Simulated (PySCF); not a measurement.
**Steps of a relaxation of [Tl(NCO)]2+**

[Tl(NCO)]2+ (singlet). PySCF 2.14.0, RKS B3LYP, Tl def2-SVP with ECP60, N def2-SVP, C def2-SVP, O def2-SVP; non-relativistic Hamiltonian with scalar-relativistic core potentials where named; density fitting; no spin-orbit coupling. Origin of the start: template. Columns: position (Å) and force (eV/Å). Energies are counted from the last step; some of the 60 steps are shown. Forces carry noise of the integration grid, about 0.01 to 0.03 eV/Å.

Run from Python with OMP_NUM_THREADS=2. Where DIIS fails, smearing, a level shift and second-order steps follow.
It took 60 s on 2 threads of Arm Neoverse V1 (shared host), from the converged density of the start.

```xyz
4
step 0  E = 5.897 eV
Tl    0.0000    0.0000   -0.5714     0.00    0.00    2.98
N     0.0000    0.0000    1.5354     0.00    0.00   -5.85
C     0.0000    0.0000    2.7354     0.00    0.00    6.80
O     0.0000    0.0000    3.9254     0.00    0.00   -3.93
```

```xyz
4
step 20  E = 0.909 eV
Tl    0.0000    0.0000   -5.1890     0.00    0.00   -0.16
N     0.0000    0.0000    3.0313     0.00    0.00    0.06
C     0.0000    0.0000    4.3173     0.00    0.00    0.04
O     0.0000    0.0000    5.4654     0.00    0.00    0.05
```

```xyz
4
step 39  E = 0.273 eV
Tl    0.0000    0.0000  -10.2162     0.00    0.00   -0.06
N     0.0000    0.0000    4.7058     0.00    0.00    0.02
C     0.0000    0.0000    5.9937     0.00    0.00    0.02
O     0.0000    0.0000    7.1417     0.00    0.00    0.02
```

Q: Where does the relaxation end?

A: It stopped unconverged at step 59:
```xyz
4
step 59  E = 0
Tl    0.0000    0.0000  -15.5080
N     0.0000    0.0000    6.4695
C     0.0000    0.0000    7.7577
O     0.0000    0.0000    8.9058
```
